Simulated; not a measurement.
The gradient vanishes at this geometry of H5O7Si2 (point group C1).

```xyz
14

O     -0.4796     0.3346     2.1972
Si     0.8806    -0.2402     1.3877
O      0.8374    -1.8543     1.0857
O      2.2482     0.1270     2.2069
O      0.6822     0.6368    -0.0091
Si    -0.5945     0.5064    -1.0651
O     -1.9284     1.2390    -0.4344
O     -0.2879     1.1533    -2.5399
O     -0.7512    -1.1445    -1.2343
H      0.2706    -2.0695     0.3229
H      2.9994    -0.4659     2.0838
H     -2.0256     1.1462     0.5255
H     -0.4603     2.0968    -2.6456
H     -1.3914    -1.4659    -1.8812
```
Charge 0, spin multiplicity 2.

**Question.** A frequency calculation with B3LYP (VWN5)/def2-SVP, unrestricted follows. What does it show?

**Answer.** Minimum. Vibrational wavenumbers (cm⁻¹): 47, 66, 121, 146, 176, 188, 213, 246, 278, 291, 323, 336 (the lowest ones). At this point <S²> = 0.75.
